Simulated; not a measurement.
Calculated with an electronic-structure code (gas phase, PBE0-D4/def2-TZVP geometries, no zero-point term in ΔE). CCSD(T)/CBS is the MP2 limit (def2-TZVPP, def2-QZVPP) plus CCSD(T) − MP2 in def2-TZVPP, frozen cores. This one scheme is used for every species, atoms too. For atomizations the MP2-based limit and the directly extrapolated one differ by several kJ/mol either way, and by 10 to 25 for some Ge, Se and Sn compounds, so smaller differences from it don't rank the levels. Functionals use def2-TZVPP. B3LYP here is the variant with VWN-RPA as its local correlation; programs differ in this. HSE06 is defined as in plane-wave codes. No spin–orbit coupling; open shells (•) take unrestricted orbitals. Spin–orbit coupling would lower the free atoms: a little for C, F, Si.

Reaction (atomization): `C[Si](F)C#N`• → 2 C• + F• + 3 H• + N• + Si•

| level | ΔE (kJ/mol) | difference from CCSD(T)/CBS |
| --- | --- | --- |
| LDA (SPW92) | 3834.4 | 504.7 |
| PBE-D4 | 3442.8 | 113.1 |
| revPBE-D4 | 3349.1 | 19.4 |
| BLYP-D4 | 3368.2 | 38.5 |
| r2SCAN-D4 | 3347.7 | 18.0 |
| B97M-V | 3340.8 | 11.1 |
| B3LYP-D4 | 3339.5 | 9.8 |
| r2SCANh-D4 | 3313.9 | -15.8 |
| r2SCAN0-D4 | 3265.3 | -64.4 |
| HSE06-D4 | 3346.3 | 16.6 |
| BHLYP-D4 | 3204.2 | -125.5 |
| CAM-B3LYP-D4 | 3350.8 | 21.1 |
| ωB97X-V | 3341.3 | 11.6 |
| ωB97M-V | 3341.8 | 12.1 |
| B2PLYP | 3316.4 | -13.3 |
| PBE-QIDH | 3311.2 | -18.5 |
| PBE | 3426.9 | 97.2 |
| revPBE | 3301.2 | -28.5 |
| BLYP | 3333.2 | 3.5 |
| r2SCAN | 3343.9 | 14.2 |
| PBE0 | 3330.2 | 0.5 |
| B3LYP | 3313.9 | -15.8 |
| r2SCAN0 | 3260.8 | -68.9 |
| HSE06 | 3333.9 | 4.2 |
| BHLYP | 3184.5 | -145.2 |
| CAM-B3LYP | 3337.3 | 7.6 |
| HF/def2-SVP | 2357.7 | -972.0 |
| MP2/def2-SVP | 3202.4 | -127.3 |
| CCSD/def2-SVP | 3068.3 | -261.4 |
| CCSD(T)/def2-SVP | 3114.4 | -215.3 |
| HF/def2-TZVPP | 2373.8 | -955.9 |
| MP2/def2-TZVPP | 3335.3 | 5.6 |
| SCS-MP2/def2-TZVPP | 3301.0 | -28.7 |
| CCSD/def2-TZVPP | 3167.3 | -162.4 |
| CCSD(T)/def2-TZVPP | 3232.3 | -97.4 |
| HF/def2-QZVPP | 2381.9 | -947.8 |
| SCS-MP2/def2-QZVPP | 3367.1 | 37.4 |
| HF/CBS(def2) | 2383.0 | -946.7 |
| MP2/CBS(def2) | 3432.7 | 103.0 |
| CCSD/CBS(def2) | 3264.7 | -65.0 |
| CCSD(T)/CBS | 3329.7 | 0 |

Question: What do rigid-rotor, harmonic-oscillator terms from PBE0-D4/def2-TZVP frequencies (298.15 K, 1 bar) make of the CCSD(T)/CBS value? (An estimate is asked.)

Answer: The calculation gave: ΔZPE = -125.5 kJ/mol, ΔH = +3234.2 kJ/mol, ΔS = 804 J/(mol·K), ΔG = +2994.4 kJ/mol. Open shells count their whole term as degenerate.

Largest T1 diagnostic among the species: 0.018.

From PBE to PBE0 (25 % exact exchange), in def2-TZVPP and without D4, ΔE moves by −96.7 kJ/mol: exact exchange takes away binding that semilocal exchange gives to molecules. Leaving LDA and LC-ωPBE aside and taking each functional with its dispersion term where it has one, the values spread over 238.6 kJ/mol, from BHLYP-D4 to PBE-D4. LDA lies +407.4 kJ/mol from PBE without D4, its usual overbinding. The D4 term adds +25.6 kJ/mol with B3LYP and +13.3 kJ/mol with PBE0; it sums over pairs of atoms, weighted by their polarisabilities, and B3LYP, whose exchange is more repulsive, gets the larger term.

Wall-clock times of runs on species here (8 atoms): BLYP-D4/def2-TZVPP single point, 1.8 s; PBE0-D4/def2-TZVPP single point, 2.8 s; BHLYP-D4/def2-TZVPP single point, 3.4 s; B97M-V/def2-TZVPP single point, 6.5 s; wB97M-V/def2-TZVPP single point, 8 s; CCSD(T)/def2-TZVPP single point, 2 min. They ran on 4 threads of Intel Xeon at 2.8 GHz. The hosts were shared, so the times are rough. The program was a development build.
